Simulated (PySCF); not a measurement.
Job file and geometry (Å, from PBE0-D3(BJ)/def2-SVP) of an NMR shielding run on PtCp(SMe)(PH3), C6H11PPtS, GIAO B3LYP/pcSseg-1 Pt:def2-TZVP NMR shielding, core potentials past Kr, else non-relativistic, gas phase in PySCF 2.14.0, density-fitted response routines; density fitting, a coarse starting grid and PySCF grid level 2 are the driver's defaults:

```
$ OMP_NUM_THREADS=1 python probes_run.py task.json out

{"job": {"kind": "nmr", "xc": "B3LYP", "basis": {"default": "pcSseg-1", "Pt": "def2-TZVP"}, "pop": false}, "charge": 0, "multiplicity": 1}
Pt    -0.231947    -0.420638    -0.045482
C      1.023678     0.436028     1.784858
C      1.100872    -1.012090     1.777670
C     -0.184157    -1.526390     2.038769
C     -1.082290    -0.408551     2.070759
C     -0.307782     0.804897     2.023261
H      1.866817     1.109812     1.640579
H      2.011586    -1.591791     1.636282
H     -0.461096    -2.575910     2.116225
H     -2.153276    -0.465186     2.263966
H     -0.701042     1.818017     2.082908
S      1.169925    -0.500131    -1.917634
C      1.479986     1.255866    -2.264086
H      0.550068     1.803744    -2.483180
H      2.128959     1.304628    -3.152126
H      1.990597     1.750542    -1.425407
P     -1.735159    -0.438995    -1.643223
H     -3.113693    -0.355730    -1.291253
H     -1.792087    -1.566964    -2.497624
H     -1.697529     0.592981    -2.615911
```

Task: Write the output of this run.

Result: 
```
coarse grid: 79936 points
cycle   1  E = -1093.2305322114  dE = -1.356e+01  |g| = 1.965e+00  |ddm| = 8.941e+00
cycle   2  E = -1074.8527714717  dE =  1.838e+01  |g| = 5.998e+00  |ddm| = 3.198e+01
cycle   3  E = -1093.7822768256  dE = -1.893e+01  |g| = 1.230e+00  |ddm| = 3.190e+01
cycle   4  E = -1094.0344331246  dE = -2.522e-01  |g| = 7.694e-01  |ddm| = 1.805e+00
cycle   5  E = -1094.1574073082  dE = -1.230e-01  |g| = 3.953e-01  |ddm| = 1.302e+00
cycle   6  E = -1094.1918941348  dE = -3.449e-02  |g| = 1.348e-01  |ddm| = 4.955e-01
cycle   7  E = -1094.1958372059  dE = -3.943e-03  |g| = 2.583e-02  |ddm| = 1.405e-01
cycle   8  E = -1094.1959849746  dE = -1.478e-04  |g| = 1.502e-02  |ddm| = 4.188e-02
cycle   9  E = -1094.1960361691  dE = -5.119e-05  |g| = 5.741e-03  |ddm| = 1.735e-02
cycle  10  E = -1094.1960430242  dE = -6.855e-06  |g| = 2.035e-03  |ddm| = 6.306e-03
final grid: 165608 points
cycle  11  E = -1094.1960288967  dE =  2.696e-06  |g| = 4.140e-03  |ddm| = 7.662e-03
cycle  12  E = -1094.1960137749  dE =  1.512e-05  |g| = 9.396e-03  |ddm| = 1.330e-02
cycle  13  E = -1094.1960322523  dE = -1.848e-05  |g| = 1.389e-03  |ddm| = 9.157e-03
cycle  14  E = -1094.1960326801  dE = -4.278e-07  |g| = 1.636e-04  |ddm| = 1.422e-03
cycle  15  E = -1094.1960326868  dE = -6.616e-09  |g| = 1.588e-05  |ddm| = 1.730e-04
cycle  16  E = -1094.1960326868  dE = -5.343e-11  |g| = 5.909e-06  |ddm| = 2.453e-05
converged SCF energy = -1094.1960326868

GIAO shielding tensors (ppm)
atom      isotropic    diamagn.    paramagn.     s11        s22        s33       span
  0 Pt         nan         nan         nan        nan        nan        nan        nan
  1 C       80.132     255.841    -175.710     15.668     63.500    161.228    145.559
  2 C       81.401     256.960    -175.559     21.946     62.227    160.030    138.084
  3 C       82.240     259.145    -176.905      6.078     79.054    161.589    155.511
  4 C       93.124     257.942    -164.817     46.519     76.317    156.537    110.018
  5 C       79.864     256.902    -177.038      5.787     72.525    161.282    155.495
  6 H       25.875      32.990      -7.116     21.992     23.879     31.752      9.760
  7 H       26.064      32.473      -6.408     22.263     23.412     32.518     10.255
  8 H       25.548      32.314      -6.766     21.422     23.358     31.864     10.442
  9 H       26.658      32.674      -6.016     22.064     23.585     34.325     12.261
 10 H       25.612      32.838      -7.226     21.721     23.519     31.595      9.874
 11 S      721.645    1058.578    -336.933    396.998    639.931   1128.006    731.008
 12 C      155.116     249.035     -93.919    134.410    148.270    182.667     48.257
 13 H       29.699      31.516      -1.817     23.707     27.980     37.410     13.703
 14 H       29.683      28.635       1.048     23.268     25.470     40.311     17.042
 15 H       29.652      31.641      -1.989     23.069     28.713     37.175     14.106
 16 P      417.277     966.636    -549.359    335.867    375.784    540.179    204.311
 17 H       26.259      28.329      -2.070     19.406     22.626     36.745     17.339
 18 H       26.379      28.013      -1.634     20.638     21.446     37.054     16.416
 19 H       26.893      29.140      -2.247     21.010     22.752     36.917     15.907
```

Task: Turn these shieldings into chemical shifts. References, each an isolated molecule treated in the same way: 13C (σref 179.24) and 1H (σref 31.38) vs TMS; CS2 for 33S (σref 485.41); H3PO4 for 31P (σref 297.42).

Result: Averaging equivalent atoms: C 1/2/3/4/5: 95.9; C 12: 24.1; H 6/7/8/9/10: 5.43; H 17/18/19: 4.87; H 13/14/15: 1.70; S 11: -236; P 16: -119.9 ppm. No reference was computed at this level for Pt. Experimental scales use liquid or dissolved standards, which lie at an offset from isolated H3PO4.

Pt is described by an effective core potential, so it has no shielding of its own here; spin–orbit effects on the atoms bonded to it, which can be large, are absent, and the values of these neighbours are rough.

Size and cost of the density-fitted run: 245 basis functions, 75 s wall time on 1 thread of an Arm Neoverse V1, shared host; peak memory 1.4 GiB.
